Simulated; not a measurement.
`O[SiH]([GaH2])CF` + `[OH][GeH2][F]` → `O[SiH](O)CF` + `[F][GeH2][GaH2]`  (redistribution)

Gas-phase electronic energies from the program, PBE0-D4/def2-TZVP geometries. CCSD(T)/CBS is the MP2 limit (def2-TZVPP, def2-QZVPP) plus CCSD(T) − MP2 in def2-TZVPP, frozen cores. Functionals use def2-TZVPP. B3LYP here is the variant with VWN-RPA as its local correlation; programs differ in this. For Ga, Ge outer-core shells are correlated without core-valence functions, which leaves a few kJ/mol of doubt a bond. Scalar relativity is left out up to krypton. Each species was taken in one conformer, which may not be the lowest.

```json
{"level": "PBE-D4", "ΔE (kJ/mol)": "-84.9", "difference from CCSD(T)/CBS": "8.7"}
{"level": "r2SCAN-D4", "ΔE (kJ/mol)": "-91.8", "difference from CCSD(T)/CBS": "1.8"}
{"level": "PBE0-D4", "ΔE (kJ/mol)": "-91.2", "difference from CCSD(T)/CBS": "2.4"}
{"level": "B3LYP-D4", "ΔE (kJ/mol)": "-96.0", "difference from CCSD(T)/CBS": "-2.4"}
{"level": "ωB97X-V", "ΔE (kJ/mol)": "-89.4", "difference from CCSD(T)/CBS": "4.2"}
{"level": "ωB97M-V", "ΔE (kJ/mol)": "-93.8", "difference from CCSD(T)/CBS": "-0.2"}
{"level": "B2PLYP", "ΔE (kJ/mol)": "-95.6", "difference from CCSD(T)/CBS": "-2.0"}
{"level": "PBE", "ΔE (kJ/mol)": "-87.3", "difference from CCSD(T)/CBS": "6.3"}
{"level": "r2SCAN", "ΔE (kJ/mol)": "-92.4", "difference from CCSD(T)/CBS": "1.2"}
{"level": "PBE0", "ΔE (kJ/mol)": "-93.3", "difference from CCSD(T)/CBS": "0.3"}
{"level": "B3LYP", "ΔE (kJ/mol)": "-100.0", "difference from CCSD(T)/CBS": "-6.4"}
{"level": "HF/def2-TZVPP", "ΔE (kJ/mol)": "-108.7", "difference from CCSD(T)/CBS": "-15.1"}
{"level": "MP2/def2-TZVPP", "ΔE (kJ/mol)": "-90.2", "difference from CCSD(T)/CBS": "3.4"}
{"level": "SCS-MP2/def2-TZVPP", "ΔE (kJ/mol)": "-90.8", "difference from CCSD(T)/CBS": "2.8"}
{"level": "CCSD/def2-TZVPP", "ΔE (kJ/mol)": "-93.9", "difference from CCSD(T)/CBS": "-0.3"}
{"level": "CCSD(T)/def2-TZVPP", "ΔE (kJ/mol)": "-89.6", "difference from CCSD(T)/CBS": "4.0"}
{"level": "HF/def2-QZVPP", "ΔE (kJ/mol)": "-109.9", "difference from CCSD(T)/CBS": "-16.3"}
{"level": "MP2/def2-QZVPP", "ΔE (kJ/mol)": "-92.9", "difference from CCSD(T)/CBS": "0.7"}
{"level": "SCS-MP2/def2-QZVPP", "ΔE (kJ/mol)": "-93.2", "difference from CCSD(T)/CBS": "0.4"}
{"level": "HF/CBS(def2)", "ΔE (kJ/mol)": "-110.1", "difference from CCSD(T)/CBS": "-16.5"}
{"level": "MP2/CBS(def2)", "ΔE (kJ/mol)": "-94.2", "difference from CCSD(T)/CBS": "-0.6"}
{"level": "CCSD/CBS(def2)", "ΔE (kJ/mol)": "-97.9", "difference from CCSD(T)/CBS": "-4.3"}
{"level": "CCSD(T)/CBS", "ΔE (kJ/mol)": "-93.6", "difference from CCSD(T)/CBS": "0"}
```

Largest T1 diagnostic among the species: 0.013.

In def2-TZVPP, CCSD(T) changes the Hartree–Fock value by +19.1 kJ/mol (the triples alone add +4.3 kJ/mol) and MP2 changes it by +18.5 kJ/mol. From PBE to PBE0 (25 % exact exchange), in def2-TZVPP and without D4, ΔE moves by −6.0 kJ/mol.

CCSD(T)/CBS has its own doubt, a few kJ/mol and more with outer-core shells, so smaller differences from it don't rank the levels.

Wall times of runs on species here (6 to 11 atoms): PBE-D4/def2-TZVPP single point (4 runs), 1.2 to 3.1 s each; B3LYP-D4/def2-TZVPP single point (4 runs), 1.9 to 7 s each; wB97X-V/def2-TZVPP single point (4 runs), 3.3 to 11 s each; wB97M-V/def2-TZVPP single point (4 runs), 4.4 to 16 s each; PBE0-D4/def2-TZVP relaxation (4 runs), 11 to 83 s each; PBE0-D4/def2-TZVP vibrational analysis (3 runs), 44 s to 3.4 min each. They ran on 2 to 4 threads of various AMD EPYC and Arm Neoverse processors. The hosts were shared, so the times are rough. The program was a development build.
